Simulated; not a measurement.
Species: Gd3+. Configuration: [Xe] 4f5 5f2 (not the ground configuration). Method: scalar-relativistic Kohn-Sham, BLYP, spin-unpolarised, spherical densities, finite nucleus; Fermi nuclear charge, rms radius 5.1569 fm; computed with a radial shooting solver on a logarithmic mesh with Libxc functionals.

X-ray form factor f0, the Fourier transform of the density (f0(0) = 61):

| sin(theta)/lambda (1/angstrom) | f0 (electrons) |
|---|---|
| 0.05 | 59.973 |
| 0.1 | 57.537 |
| 0.15 | 54.644 |
| 0.2 | 51.637 |
| 0.25 | 48.565 |
| 0.3 | 45.515 |
| 0.4 | 39.913 |
| 0.5 | 35.258 |
| 0.6 | 31.421 |
| 0.8 | 25.396 |
| 1 | 21.054 |
| 1.25 | 17.520 |
| 1.5 | 15.213 |
| 2 | 11.607 |

Timing: the run behind this took 0.15 s on one thread (processor not recorded).
